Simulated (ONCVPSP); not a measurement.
# Pseudopotentials across the periodic table

Generated with ld1.x 7.5 (TM, RRKJ, ultrasoft, PAW), atompaw 4.2 or ONCVPSP 4.0.1. The cutoff is in Ry: for ld1.x and atompaw files where the sum of valence levels is converged to 10 mRy in a Bessel basis, for ONCV files where the hardest occupied wave has 1 mHa per electron of residual kinetic energy. The error is the largest all-electron minus pseudo excitation energy over each file’s own four to seven test configurations (ionisations up to +4, promotions, holes and added fractions of an electron), all of which were solved. The labels leave out finer settings (local radius, basis sizes, second energies), which also bear on the numbers. Spin-polarised tests are not counted. The rows are a selection from randomly drawn settings: files with unsolved tests, undetermined cutoffs or missed reference levels are left out.

A true bound ghost makes a file unfit for plane-wave use even where its test errors are small: the radial tests pick states by their node count and pass the ghost by.

| element | potential | cutoff (Ry) | largest error (meV) | bound ghosts |
| --- | --- | --- | --- | --- |
| F | ONCV, PBE, scalar-relativistic, rc 0.60/1.80 (sp), local smoothed, core correction no, reference 2s2 2p4.5, qcut 12.8/8.8, projectors 2/2 | 113 | +465 | s |
| Al | ONCV, PBE, scalar-relativistic, rc 1.90/1.90/2.10 (spd), local s, core correction no, reference 3s1.75 3p1.25, qcut 3.4/3.7/4.9, projectors 0/1/1 | 11 | +14 | none |
| Ru | ONCV, PW91, fully relativistic, rc 2.10/2.05/2.00 (spd), local smoothed, core correction yes, reference 4d5, qcut 2.5/4.3/8.5, projectors 2/2/3 | 45 | -444 | p3/2, p1/2 |
| Pt | ONCV, PBE, scalar-relativistic, rc 1.45/1.40/1.70/0.50 (spdf), local smoothed, core correction yes, reference 4f14 5s2 5p6 5d9 6s0.75, qcut 6.8/8.4/9/21.6, projectors 2/3/2/3 | 2267 | -707 | s, p, d, f |
| Au | ONCV, LDA (Perdew-Zunger), scalar-relativistic, rc 1.60/1.00/1.40 (spd), local smoothed, core correction yes, reference 5s2 5p6 5d9, qcut 6.2/7.9/5.8, projectors 2/2/2 | 186 | -85 | s |
| Rn | ONCV, PBE, scalar-relativistic, rc 1.45/2.00/1.45 (spd), local smoothed, core correction yes, reference 5d10 6s2 6p6, qcut 4.4/3.3/11.6, projectors 1/2/3 | 110 | -26 | s, p |

(1) Fill in the row for Au: ONCV, PBE, scalar-relativistic, rc 2.40/2.20/2.15 (spd), local smoothed, core correction yes, reference 5d10 6s0.75, qcut 2.2/3.3/7, projectors 2/2/2.

(2) Fill in the row for Mo: ONCV, PBEsol, scalar-relativistic, rc 1.70/1.80/2.00 (spd), local smoothed, core correction yes, reference 4s2 4p6 4d4 5s2, qcut 6/9.2/9.3, projectors 2/2/1.

(3) Fill in the row for Cs: ONCV, LDA (Perdew-Wang 92), scalar-relativistic, rc 3.35/2.95/3.10 (spd), local smoothed, core correction yes, reference 5s2 5p6 6s1, qcut 3.1/4.7/2.7, projectors 2/2/3.

## Answers

(1) cutoff 34 Ry, largest error -180 meV, bound ghosts: none.

(2) cutoff 42 Ry, largest error -12 meV, bound ghosts: none.

(3) cutoff 8 Ry, largest error -15 meV, bound ghosts: d.

Time and hardware: 9 timed runs behind this needed 1.5 to 8.7 s of wall time each (median 3.1 s), on one thread (processor not recorded).
